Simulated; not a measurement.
Compare A (`OC1(O)CB1F`) with its isomer B (`B/C(O)=C(\O)F`).

Calculated with an electronic-structure code (gas phase, PBE0-D4/def2-TZVP geometries, no zero-point term in ΔE). CCSD(T)/CBS adds triple-zeta CCSD(T) − MP2 to the extrapolated MP2 energy (def2 sets, frozen cores). Functionals use def2-TZVPP. B3LYP here is the variant with VWN-RPA as its local correlation; programs differ in this. One conformer a species, not always the lowest.

(1) Which is lower in electronic energy at CCSD(T)/CBS, and by how much? (An estimate is asked.)

(2) Give E(B) − E(A) in kcal/mol with B2PLYP, r2SCAN-D4, MP2/def2-TZVPP, B3LYP, CCSD(T)/def2-TZVPP, HF/def2-TZVPP, PBE0-D4. (Estimate.)

Largest T1 diagnostic: 0.014.

Results:

(1) The calculation gave: A, by 20.2 kcal/mol.

(2) The program gave: B2PLYP 17.5, r2SCAN-D4 15.7, MP2/def2-TZVPP 21.2, B3LYP 15.8, CCSD(T)/def2-TZVPP 19.3, HF/def2-TZVPP 17.7, PBE0-D4 18.2. None reverses the order clearly.

From PBE to PBE0 (25 % exact exchange), in def2-TZVPP and without D4, E(B) − E(A) moves by +2.7 kcal/mol. In def2-TZVPP, CCSD(T) changes the Hartree–Fock value by +1.6 kcal/mol (the triples alone add −1.5 kcal/mol) and MP2 changes it by +3.5 kcal/mol.

Wall-clock times of runs on species here (10 atoms): PBE0-D4/def2-TZVPP single point (2 runs), 2.4 to 2.5 s each; CCSD(T)/def2-TZVPP single point (2 runs), 2.5 to 3.1 min each. They ran on 4 threads of AMD EPYC 7B13 or Arm Neoverse V1. The hosts were shared, so the times are rough. The program was a development build.
